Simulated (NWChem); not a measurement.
System: InH2OF3; SMILES of its parts O.[F][In]([F])[F]

The following NWChem deck was run.

```
start job
memory heap 200 mb stack 900 mb global 1100 mb
geometry units angstroms
  In     0.109534    -0.108868     0.063346
  F      1.006575     0.830426    -1.418064
  F      1.151356    -0.634337     1.634030
  F     -1.517829    -1.119237    -0.396494
  O     -1.349594     1.668165    -0.153480
  H     -2.148537     1.206595    -0.450330
  H     -0.973235     2.114312    -0.925948
end
basis spherical
  * library def2-svp
end
ecp
  In library def2-ecp
end
dft
  xc pbe0
  iterations 150
end
driver
  maxiter 120
end
task dft optimize
dft
  grid fine
  convergence energy 1d-8 density 1d-7
end
task dft freq numerical
```

def2 effective core potentials on In; no spin-orbit coupling. The optimisation ended at a saddle point (imaginary frequency).

The level has its own optimisation; frequencies are unscaled.

Question: Give the results of this calculation. (PBE0/def2-SVP with def2 effective core potentials on In.) Quantities: r In–O (Å); r H–O (Å); highest harmonic frequency (cm⁻¹); lowest (cm⁻¹); zero-point energy (kcal/mol).

Answer: 
```json
{
  "r In–O (Å)": "2.276",
  "r H–O (Å)": "0.971",
  "highest harmonic frequency (cm⁻¹)": "3864",
  "lowest (cm⁻¹)": "-59",
  "zero-point energy (kcal/mol)": "19.2"
}
```
